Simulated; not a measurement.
# Nudged elastic band run: AlCl$_{2}$H$_{2}$N

Input:

```yaml
crystal:
  periodic: [false, false, false]
  atoms:
    - { symbol: "N", position_ang: [-0.151735, 1.013396, -0.091137] }
    - { symbol: Al, position_ang: [0.117824, -0.725074, 0.050281] }
    - { symbol: Cl, position_ang: [1.586731, -1.457298, 1.367957] }
    - { symbol: Cl, position_ang: [-1.030154, -2.063495, -1.098903] }
    - { symbol: H, position_ang: [0.3639, 1.723861, 0.431513] }
    - { symbol: H, position_ang: [-0.844466, 1.44461, -0.705911] }
basis:
  gaussian: { orbitals: def2-SVP }
hamiltonian:
  xc: pbe
  dispersion: d4
neb:
  order_check: false
  images: 5
  f_tol: 0.05
  max_iterations: 60
  initial_path: idpp
  final_atoms:
    - { symbol: "N", position_ang: [-0.15203247, 1.01350762, -0.09134362] }
    - { symbol: Al, position_ang: [0.12055408, -0.72494532, 0.0488672] }
    - { symbol: Cl, position_ang: [1.58784362, -1.45882455, 1.36711301] }
    - { symbol: Cl, position_ang: [-1.03199386, -2.06349617, -1.09611044] }
    - { symbol: H, position_ang: [-0.84839863, 1.44447953, -0.70217616] }
    - { symbol: H, position_ang: [0.36612725, 1.72527888, 0.42745001] }
```

Run as:

```bash
$ dft run input.yaml --threads 1 --pin off --max-ram 2048MiB --backend cpu --events-out ev --progress --plain --runs-dir out
```

Output, in part (warnings, iteration lines, the closing report on the highest movable image, with atoms numbered from 0):

```
NEB end point (image 0): max|allowed force component| = 7.558e-3 eV/Å (the criterion of neb.relax_end_points is 1.000e-2)
NEB end point (image 6): max|allowed force component| = 1.517e-2 eV/Å (the criterion of neb.relax_end_points is 1.000e-2)
NEB iter   1: max|band force component| = 6.492e-1 eV/Å  barrier→ = 0.3909 eV  barrier← = 0.3909 eV  Δτ_max = 0.0727 Å  (181 SCF iters)
NEB iter   2: max|band force component| = 3.848e-1 eV/Å  barrier→ = 0.3608 eV  barrier← = 0.3608 eV  CI = image 3  Δτ_max = 0.0401 Å  (131 SCF iters)
NEB iter   3: max|band force component| = 2.708e-1 eV/Å  barrier→ = 0.3500 eV  barrier← = 0.3500 eV  CI = image 3  Δτ_max = 0.0690 Å  (132 SCF iters)
NEB iter   4: max|band force component| = 9.704e-2 eV/Å  barrier→ = 0.3391 eV  barrier← = 0.3391 eV  CI = image 3  Δτ_max = 0.0208 Å  (130 SCF iters)
NEB iter   5: max|band force component| = 4.245e-2 eV/Å  barrier→ = 0.3387 eV  barrier← = 0.3387 eV  CI = image 3  Δτ_max = 0.0000 Å  (269 SCF iters)
Total energy: -33142.55335845 eV, -1217.9663710935 hartree
Atom 0 at    -0.190717     1.037890    -0.117447 Å, force    -0.001959     0.000422     0.004589 eV/Å
Atom 1 at     0.136265    -0.697625     0.064537 Å, force     0.001843    -0.004366    -0.002074 eV/Å
Atom 2 at     1.985006    -1.442892     0.751411 Å, force     0.001032     0.002103     0.001029 eV/Å
Atom 3 at    -1.291977    -2.180260    -0.390440 Å, force    -0.002086     0.001761    -0.000080 eV/Å
Atom 4 at    -0.579497     1.638921     0.611013 Å, force     0.000915    -0.000751    -0.002141 eV/Å
Atom 5 at    -0.016980     1.579966    -0.965274 Å, force     0.000255     0.000832    -0.001323 eV/Å
Dipole moment:    -0.099409     0.526797    -0.054586 e Å
```

The run converged. A vibrational analysis at the climbing image gives 2 clearly imaginary modes (369i, 181i cm⁻¹): a point of higher order, so a lower path passes nearby.

Final band (atoms are numbered from 1 in the order of the input):

```tsv
image	path coordinate (Å)	energy (kcal/mol)	height of N1 over the plane of its neighbours (Å)
0	0.00	0.0	0.00
1	0.56	1.9	0.00
2	1.12	5.8	0.00
3	1.68	7.8	0.00
4	2.24	5.8	0.00
5	2.80	1.9	0.00
6	3.36	0.0	0.00
```

The run took 39 s on 1 thread of Intel(R) Xeon(R) Platinum 8488C (Sapphire Rapids), with other jobs on the host, peak memory 0.16 GiB.
